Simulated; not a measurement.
Consider the redistribution: `CO[Si](F)(Cl)Cl` + `C[N](C)[Sn][F]` → `CO[Si](Cl)(Cl)N(C)C` + `[F][Sn][F]`.

Isolated molecules relaxed with PBE0-D4/def2-TZVP; ΔE leaves out vibrations. CCSD(T)/CBS adds triple-zeta CCSD(T) − MP2 to the extrapolated MP2 energy (def2 sets, frozen cores). Functionals use def2-TZVPP. B3LYP here is the variant with VWN-RPA as its local correlation; programs differ in this. HSE06 is defined as in plane-wave codes. def2 core potentials past Kr. For Sn outer-core shells are correlated without core-valence functions, which leaves a few kJ/mol of doubt a bond. One conformer a species, not always the lowest.

```csv
level,ΔE (kcal/mol),difference from CCSD(T)/CBS
revPBE-D4,2.0,-2.5
r2SCAN0-D4,4.2,-0.3
HSE06-D4,3.2,-1.3
BHLYP-D4,3.4,-1.1
ωB97X-V,1.5,-3.0
ωB97M-V,2.1,-2.4
revPBE,4.5,0.0
B3LYP,5.0,0.5
r2SCAN0,4.9,0.4
HF/def2-SVP,2.3,-2.2
CCSD(T)/def2-SVP,4.3,-0.2
MP2/def2-TZVPP,5.5,1.0
CCSD(T)/def2-TZVPP,5.5,1.0
HF/def2-QZVPP,4.3,-0.2
HF/CBS(def2),4.3,-0.2
MP2/CBS(def2),4.5,0.0
CCSD(T)/CBS,4.5,0
```

Largest T1 diagnostic among the species: 0.017.

In def2-TZVPP, CCSD(T) changes the Hartree–Fock value by +1.0 kcal/mol (the triples alone add +0.3 kcal/mol) and MP2 changes it by +0.9 kcal/mol. The D4 term adds −1.8 kcal/mol with B3LYP and −1.3 kcal/mol with PBE0; it sums over pairs of atoms, weighted by their polarisabilities, and B3LYP, whose exchange is more repulsive, gets the larger term.

CCSD(T)/CBS has its own doubt, a few kJ/mol and more with outer-core shells, so smaller differences from it don't rank the levels.

Wall times of runs on species here (3 to 17 atoms): revPBE-D4/def2-TZVPP single point (4 runs), 0.55 to 5.5 s each on 2 to 4 threads, plus one NVIDIA H100 GPU for one of the runs; PBE0-D4/def2-TZVP vibrational analysis (3 runs), 8 s to 3.2 min each on 4 threads. The processor was Arm Neoverse V1 (where recorded). Some hosts and some GPUs were shared with other jobs. The program was a development build.
